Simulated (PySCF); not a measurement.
**How the method moves the HOMO and LUMO of `BN(C)C`**

Species: C₂H₈BN.
Cartesian coordinates in Å at the PBE0-D3(BJ)/def2-SVP level; atoms count from 1:
```
atom  x, y, z in Å
B1    -0.5366    1.2132   -0.1296
N2     0.2053    0.1991   -0.7269
C3     1.6466    0.1280   -0.6589
C4    -0.3923   -0.8844   -1.4722
H5    -1.7422    1.1983   -0.2329
H6     0.0427    2.0841    0.4787
H7     1.9768   -0.8117   -0.1808
H8     2.0380    0.9715   -0.0775
H9     2.0954    0.1583   -1.6678
H10   -1.4836   -0.7766   -1.4832
H11   -0.0295   -0.8977   -2.5153
H12   -0.1397   -1.8621   -1.0240
```

Basis pcSseg-2 throughout (PySCF), one geometry. Isolated species at its PBE0-D3(BJ)/def2-SVP geometry, gas phase.

Problem. How do the orbital energies, the gap and the dipole change with the method?

Solution. 
```json
{"method": "BLYP", "kind": "GGA", "HOMO (eV)": "-6.10", "LUMO (eV)": "-0.75", "gap (eV)": "5.35", "μ (D)": "2.05", "SCF cycles": "14"}
{"method": "B97-D", "kind": "GGA", "HOMO (eV)": "-6.18", "LUMO (eV)": "-0.72", "gap (eV)": "5.46", "μ (D)": "2.01", "SCF cycles": "13"}
{"method": "OPBE", "kind": "GGA", "HOMO (eV)": "-6.19", "LUMO (eV)": "-0.73", "gap (eV)": "5.46", "μ (D)": "2.04", "SCF cycles": "13"}
{"method": "PBE", "kind": "GGA", "HOMO (eV)": "-6.23", "LUMO (eV)": "-0.86", "gap (eV)": "5.36", "μ (D)": "2.09", "SCF cycles": "14"}
{"method": "KT2", "kind": "GGA", "HOMO (eV)": "-6.27", "LUMO (eV)": "-0.83", "gap (eV)": "5.44", "μ (D)": "2.00", "SCF cycles": "13"}
{"method": "KT3", "kind": "GGA", "HOMO (eV)": "-6.28", "LUMO (eV)": "-0.84", "gap (eV)": "5.45", "μ (D)": "1.95", "SCF cycles": "13"}
{"method": "BP86", "kind": "GGA", "HOMO (eV)": "-6.32", "LUMO (eV)": "-0.88", "gap (eV)": "5.44", "μ (D)": "2.09", "SCF cycles": "13"}
{"method": "LDA", "kind": "LDA", "HOMO (eV)": "-6.36", "LUMO (eV)": "-1.06", "gap (eV)": "5.30", "μ (D)": "2.16", "SCF cycles": "14"}
{"method": "B97-2", "kind": "global hybrid", "HOMO (eV)": "-7.17", "LUMO (eV)": "0.04", "gap (eV)": "7.21", "μ (D)": "1.94", "SCF cycles": "13"}
{"method": "B3LYP", "kind": "global hybrid", "HOMO (eV)": "-7.23", "LUMO (eV)": "-0.21", "gap (eV)": "7.02", "μ (D)": "1.96", "SCF cycles": "12"}
{"method": "PBE0", "kind": "global hybrid", "HOMO (eV)": "-7.44", "LUMO (eV)": "0.03", "gap (eV)": "7.47", "μ (D)": "1.97", "SCF cycles": "13"}
{"method": "mPW1PW91", "kind": "global hybrid", "HOMO (eV)": "-7.46", "LUMO (eV)": "0.02", "gap (eV)": "7.48", "μ (D)": "1.96", "SCF cycles": "13"}
{"method": "BHandHLYP", "kind": "global hybrid", "HOMO (eV)": "-8.57", "LUMO (eV)": "0.85", "gap (eV)": "9.42", "μ (D)": "1.83", "SCF cycles": "12"}
{"method": "CAM-B3LYP", "kind": "range-separated hybrid", "HOMO (eV)": "-8.80", "LUMO (eV)": "0.96", "gap (eV)": "9.76", "μ (D)": "1.93", "SCF cycles": "12"}
{"method": "wB97X-D", "kind": "range-separated hybrid", "HOMO (eV)": "-9.28", "LUMO (eV)": "1.78", "gap (eV)": "11.06", "μ (D)": "1.94", "SCF cycles": "12"}
{"method": "LC-wPBE", "kind": "range-separated hybrid", "HOMO (eV)": "-10.16", "LUMO (eV)": "2.08", "gap (eV)": "12.23", "μ (D)": "1.92", "SCF cycles": "12"}
{"method": "HF", "kind": "Hartree–Fock", "HOMO (eV)": "-10.39", "LUMO (eV)": "2.65", "gap (eV)": "13.04", "μ (D)": "1.63", "SCF cycles": "10"}
```

The HOMO spans 4.29 eV, from BLYP down to HF, and the gap runs from 5.30 eV (LDA) to 13.04 eV (HF). Over the methods BLYP (0 %), B97-D (0 %), OPBE (0 %), PBE (0 %), KT2 (0 %), KT3 (0 %), BP86 (0 %), LDA (0 %), B97-2 (21 %), B3LYP (20 %), PBE0 (25 %), mPW1PW91 (25 %), BHandHLYP (50 %), HF (100 %), a straight line through the gap against the share of exact exchange rises by 0.77 eV for each 10 % (correlation coefficient 0.999). The dipole ranges from 1.63 D (HF) to 2.16 D (LDA). This basis has no diffuse functions.

The vertical ΔSCF ionisation energy at wB97X-D/def2-SVPD is 9.57 eV; −ε(HOMO) comes closest to it with wB97X-D (9.28 eV).

Time and hardware: 18 timed runs behind this (inputs of 12 atoms) took 18 to 56 s of wall time each (median 38 s), on one thread of Arm Neoverse V1 or Intel Xeon at 2.7 GHz. For example: HF/pcSseg-2 NMR shielding, 18 s; BHandHLYP/pcSseg-2 NMR shielding, 32 s; BLYP/pcSseg-2 NMR shielding, 37 s; OPBE/pcSseg-2 NMR shielding, 39 s; KT3/pcSseg-2 NMR shielding, 42 s; LC-wPBE/pcSseg-2 NMR shielding, 56 s. Each time covers all that its run computed. The hosts were shared with other jobs.
